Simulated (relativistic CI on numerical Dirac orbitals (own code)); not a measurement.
**Radial parameters of Es⁷⁰⁺**

Calculated at this level of theory: Dirac-Coulomb-Breit CI, separate exchange-only KLI orbitals for each configuration, model QED, unscaled Slater integrals (own radial code, finite nucleus).

Slater integrals F^k, G^k are unscaled and averaged over j, outside the closed core [Ar]; ζ comes from projecting the Hamiltonian with its Breit term on Σ l·s of the shell.

- 3d¹⁰4p: ζ(4p) = 2.5947e+06 cm⁻¹; <r>(4p) = 0.2651, <r^2>(4p) = 0.08011 (bohr units).
- 3d¹⁰4d: ζ(4d) = 307880 cm⁻¹; <r>(4d) = 0.2627, <r^2>(4d) = 0.07916 (bohr units).
- 3d¹⁰4f: ζ(4f) = 67811 cm⁻¹; <r>(4f) = 0.2374, <r^2>(4f) = 0.06312 (bohr units).

Averages of the first 10 configurations, taken without configuration mixing, which lowers the lowest level and can move excited configurations by several eV; other configurations of the list can lie among them:

```csv
Configuration,Parity,States,Average energy above the lowest level (eV)
3d¹⁰4s,even,2,0.1
3d¹⁰4p,odd,6,490.1
3d¹⁰4d,even,10,945.4
3d¹⁰4f,odd,14,1246.1
3d¹⁰5s,even,2,2261.9
3d¹⁰5p,odd,6,2498.0
3d¹⁰5d,even,10,2717.9
3d¹⁰5f,odd,14,2856.4
3d¹⁰5g,even,18,2928.6
3d⁹4p²,even,150,4217.8
```

Run time: the calculation behind this took 0.55 s of wall time on one thread (processor not recorded).
